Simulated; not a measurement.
Reactions of `N=C[Si](N)(O)F`.

Computed with an electronic-structure code on PBE0-D4/def2-TZVP structures; ΔE is electronic, products minus reactants. CBS: MP2 limit from def2 TZ/QZ plus the TZ coupled-cluster correction, frozen cores. This one scheme is used for every species. Functionals use def2-TZVPP. def2 core potentials past Kr. For Sn outer-core shells are correlated without core-valence functions, which leaves a few kJ/mol of doubt a bond. Scalar relativity is left out up to krypton. One conformer a species, not always the lowest.

```tsv
reaction	CCSD(T)/CBS(def2) (kJ/mol)
`N=C[Si](N)(O)F` + `CCOCN` → `CC[Si](N)(O)F` + `N=COCN`	-42
`N=C[Si](N)(O)F` + NH₃ → `N[Si](N)(O)F` + `C=N`	-72
`N=C[Si](N)(O)F` + `C[O][SnH3]` → `C[O][SnH2][CH]=N` + `N[SiH](O)F`	16
`N=C[Si](N)(O)F` + `BS` → `BS[Si](N)(O)F` + `C=N`	?
`N=C[Si](N)(O)F` + `C[O][Zn][CH3]` → `CO[Si](N)(O)F` + `[CH3][Zn][CH]=N`	-49
`N=C[Si](N)(O)F` + `O[SiH2][SiH2]F` → `N=C[SiH](N)F` + `O[SiH2][SiH](O)F`	12
`N=C[Si](N)(O)F` + H₂ → `N[SiH](O)F` + `C=N`	?
```

Problem. Fill in the missing values. (Estimate.)

Solution. The calculation gave: `N=C[Si](N)(O)F` + `BS` → `BS[Si](N)(O)F` + `C=N`: -51.2 kJ/mol; `N=C[Si](N)(O)F` + H₂ → `N[SiH](O)F` + `C=N`: -16.6 kJ/mol.

Largest T1 diagnostic: 0.015, for `C[O][Zn][CH3]`.

Wall-clock times of runs on species here: PBE0-D4/def2-TZVP vibrational analysis (14 runs), 0.15 s to 3.8 min each. They ran on 2 to 4 threads of various AMD EPYC, Arm Neoverse and Intel Xeon processors (where recorded), plus one NVIDIA H100 GPU for one of the runs. Some shared hosts and GPUs; development build.
